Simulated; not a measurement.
Results of a calculation; reference values are marked as such.
Q: All-electron atom: Rn67+ in [Ar] 3d1. Code: a radial shooting solver on a logarithmic mesh with Libxc functionals. Model: Dirac Kohn-Sham, BLYP, spin-unpolarised, spherical densities, finite nucleus; open shells fill j = l - 1/2 first; Fermi nuclear charge, rms radius 5.6915 fm. Some entries of the table are withheld. Estimate them.

| orbital | occ. | eigenvalue (hartree) | r(max) (bohr) |
|---|---|---|---|
| 1s1/2 | 2 | -3813.341 | 0.009126 |
| 2s1/2 | 2 | -850.9573 | 0.05348 |
| 2p1/2 | 2 | (1) | 0.03876 |
| 2p3/2 | 4 | (2) | 0.04684 |
| 3s1/2 | 2 | (3) | (4) |
| 3p1/2 | 2 | (5) | 0.1348 |
| 3p3/2 | 4 | (6) | 0.1494 |
| 3d3/2 | 1 | (7) | 0.1138 |
| 3d5/2 | 0 | (8) | 0.1177 |

A: 
(1) 2p1/2 eigenvalue (hartree): -828.2426
(2) 2p3/2 eigenvalue (hartree): -725.6825
(3) 3s1/2 eigenvalue (hartree): -331.2082
(4) 3s1/2 r(max) (bohr): 0.1458
(5) 3p1/2 eigenvalue (hartree): -322.3860
(6) 3p3/2 eigenvalue (hartree): -295.6620
(7) 3d3/2 eigenvalue (hartree): -283.6302
(8) 3d5/2 eigenvalue (hartree): -277.6718

Cost: the calculation behind this took 0.05 s of wall time on one thread (processor not recorded).
